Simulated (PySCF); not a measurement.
Consider `C[S](C)->[Cu][Br]` (C2H6BrCuS). Optimised structure (Å), atoms numbered from 1:
```
Cu   -0.0427    0.8330   -1.9611
S    -0.1956    0.9165    0.2053
C     1.3680    0.1163    0.7418
C    -1.3949   -0.4178    0.5961
H     1.5149   -0.8455    0.2144
H     1.3505   -0.0334    1.8396
H     2.1850    0.8124    0.4734
H    -1.1271   -1.3522    0.0668
H    -1.4250   -0.5792    1.6919
H    -2.3830   -0.0649    0.2448
Br    0.1632    0.6246   -4.1618
```

Energies: ωB97X-D3(BJ)/ma-def2-SVP (PySCF, density fitting, integration grid level 2) on BP86-D3(BJ)/def2-SVP structures. Thermal corrections: GFN2-xTB frequencies, unscaled, ideal gas at 298.15 K and 1 bar, quasi-RRHO entropy. These were taken at the GFN2-xTB minima.

**Question.** What are the vertical and the adiabatic ionisation energy for forming the radical cation?

**Answer.** 8.81 eV vertical and 8.71 eV adiabatic, the latter with zero-point energy.

**Question.** Where does the unpaired spin of the relaxed radical cation sit?

**Answer.** Br11 (bromine) 0.65, Cu1 (Cu) 0.28 (intrinsic atomic orbital populations).

**Question.** How far is −ε(HOMO) from the vertical value by ΔSCF?

**Answer.** −ε(HOMO) = 8.87 eV, which is 0.07 eV above the ΔSCF value.

Caveats: ma-def2-SVP is a small basis, whose errors can reach tens of kJ/mol; spin-orbit coupling is left out of the energies, which matters for open shells on the heavier atoms; atoms from Ga to Kr are treated without relativity.

Differences come from unrounded values, so a last digit can differ from that of the printed terms.

The PySCF run behind this (11 atoms in its input) needed 22 min on one thread of Arm Neoverse V2, with a peak memory of 0.78 GiB. The host was shared with other jobs.
